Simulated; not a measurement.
The uranium ion U56+, 36 electrons, occupied as [Kr]. Method: non-relativistic Kohn-Sham, PBE, spin-polarised, spherical densities, point nucleus; relativity is left out, which matters for an element this heavy; computed with a radial shooting solver on a logarithmic mesh with Libxc functionals.

Unscreened Slater integrals over Kohn-Sham orbitals (eV). They are taken over the spin-up orbitals.

| integral | value |
|---|---|
| F0(4p,4p) | 76.288 |
| F2(4p,4p) | 39.716 |
| F0(4p,4s) | 75.606 |
| G1(4p,4s) | 50.554 |
| F0(4p,3d) | 96.820 |
| F2(4p,3d) | 27.895 |
| G1(4p,3d) | 8.9700 |
| G3(4p,3d) | 9.0943 |
| F0(4p,3p) | 94.370 |
| F2(4p,3p) | 30.601 |
| G0(4p,3p) | 8.1263 |
| G2(4p,3p) | 9.8563 |
| F0(4s,4s) | 75.007 |
| F0(4s,3d) | 94.969 |
| G2(4s,3d) | 8.4205 |
| F0(4s,3p) | 92.677 |
| G1(4s,3p) | 9.5353 |
| F0(3d,3d) | 178.91 |
| F2(3d,3d) | 92.484 |
| F4(3d,3d) | 59.820 |
| F0(3d,3p) | 163.03 |
| F2(3d,3p) | 77.809 |
| G1(3d,3p) | 80.653 |
| G3(3d,3p) | 54.517 |
| F0(3p,3p) | 153.71 |
| F2(3p,3p) | 77.537 |

The calculation behind this needed 0.13 s (wall time) on one thread (processor not recorded).
